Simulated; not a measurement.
Neutral scandium, 21 electrons, occupied as [Ar] 4s2 4f1 (not the ground configuration). Calculated with a radial shooting solver on a logarithmic mesh with Libxc functionals: scalar-relativistic Kohn-Sham, AM05, spin-unpolarised, spherical densities, finite nucleus; Fermi nuclear charge, rms radius 3.5459 fm.

Unscreened Slater integrals over Kohn-Sham orbitals (cm^-1).

| integral | value |
|---|---|
| F0(4f,4f) | 11564 |
| F2(4f,4f) | 6875.0 |
| F4(4f,4f) | 4744.2 |
| F6(4f,4f) | 3573.8 |
| F0(4f,4s) | 14013 |
| G3(4f,4s) | 71.068 |
| F0(4f,3p) | 14019 |
| F2(4f,3p) | 132.63 |
| G2(4f,3p) | 1.4512 |
| G4(4f,3p) | 0.92474 |
| F0(4f,3s) | 14019 |
| G3(4f,3s) | 0.67850 |
| F0(4s,4s) | 62556 |
| F0(4s,3p) | 79529 |
| G1(4s,3p) | 5608.0 |
| F0(4s,3s) | 80088 |
| G0(4s,3s) | 3921.2 |
| F0(3p,3p) | 173520 |
| F2(3p,3p) | 87252 |
| F0(3p,3s) | 179430 |
| G1(3p,3s) | 119330 |
| F0(3s,3s) | 186020 |

Derived for the open shells (J is the average intra-shell exchange parameter used in DFT+U). 4f: F4/F2 = 0.690, F6/F2 = 0.520, J = (286 F2 + 195 F4 + 250 F6)/6435 = 588.2 cm^-1.

The calculation behind this needed 0.34 s on one thread (processor not recorded).
